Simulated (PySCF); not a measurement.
Isomers of H6O2Si3. All species are isolated molecules in the gas phase. One relaxed conformer stands for each flexible species; it need not be the lowest. Strings in code marks are SMILES.

The S1 excitation (TDA) from two functionals at the same geometries (B3LYP-D3(BJ)/def2-TZVP), both in PySCF: PBE-D3(BJ)/def2-TZVP and ωB97X-D3(BJ)/def2-TZVP. Excitations are Tamm–Dancoff values on a coarser integration grid. The basis has no diffuse functions, so Rydberg states are missing or too high.

```tsv
species	PBE-D3(BJ)/def2-TZVP (eV)
`[SiH3][SiH2]O[SiH]=O` (O–Si–O–Si torsion 0°, Si–O–Si–Si torsion 0°)	4.96
`O=[SiH][Si@@H](O)[SiH3]` (O–Si–Si–Si torsion 119°, Si–Si–O–H torsion -2°)	3.32
`O[SiH]1[SiH2]O[SiH2]1` (H–O–Si–Si torsion 44°)	4.19
`O=[Si]([SiH3])[SiH2]O` (Si–Si–Si–O torsion 1°, Si–Si–O–H torsion -179°)	2.82
`O[Si@@H]1O[SiH2][SiH2]1` (H–O–Si–Si torsion 179°)	5.03
`O[SiH](O)[SiH]=[SiH2]`	4.03
```

What does ωB97X-D3(BJ)/def2-TZVP give for each?


- `[SiH3][SiH2]O[SiH]=O` (O–Si–O–Si torsion 0°, Si–O–Si–Si torsion 0°): 5.71
- `O=[SiH][Si@@H](O)[SiH3]` (O–Si–Si–Si torsion 119°, Si–Si–O–H torsion -2°): 3.80
- `O[SiH]1[SiH2]O[SiH2]1` (H–O–Si–Si torsion 44°): 4.75
- `O=[Si]([SiH3])[SiH2]O` (Si–Si–Si–O torsion 1°, Si–Si–O–H torsion -179°): 3.24
- `O[Si@@H]1O[SiH2][SiH2]1` (H–O–Si–Si torsion 179°): 5.56
- `O[SiH](O)[SiH]=[SiH2]`: 4.07
Over these rows, drawn at random from the members with no instability flagged (it was tested for open shells, ions and some series alone), PBE minus ωB97X-D3(BJ): mean -0.46 eV, from -0.75 eV to -0.04 eV.
